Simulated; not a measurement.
Species: the astatine ion At61+. Configuration: [Ne] 3s2 3p5.5 3d6.5 (fractional occupations, a model configuration). Method: Dirac Kohn-Sham, PBEsol, spin-unpolarised, spherical densities, point nucleus; open shells fill j = l - 1/2 first; computed with a radial shooting solver on a logarithmic mesh with Libxc functionals.

Radial electron density D(r) = 4 pi r^2 rho(r):

r (bohr),D(r) (e/bohr)
0.0007354,9.854
0.0009127,13.41
0.001133,18.12
0.001406,24.27
0.001745,32.13
0.002165,41.95
0.002688,53.83
0.003336,67.62
0.00414,82.75
0.005138,98.06
0.006428,112.2
0.007978,122.0
0.009901,125.9
0.01229,123.3
0.01525,116.2
0.01893,109.9
0.02349,111.0
0.02916,123.1
0.03618,141.3
0.04491,152.5
0.05574,144.2
0.06917,119.9
0.08585,100.5
0.1066,101.2
0.1322,108.0
0.1641,92.96
0.2037,55.02
0.2528,20.35
0.3138,4.287
0.3894,0.4588
0.4833,0.02150

D(r) has 3 maxima, at r = 0.0101, 0.0460, 0.131 bohr, and minima at 0.0207, 0.0945 bohr, inside which lie 2.07, 11.33 electrons.

The run behind this took 0.08 s (wall time) on one thread (processor not recorded).
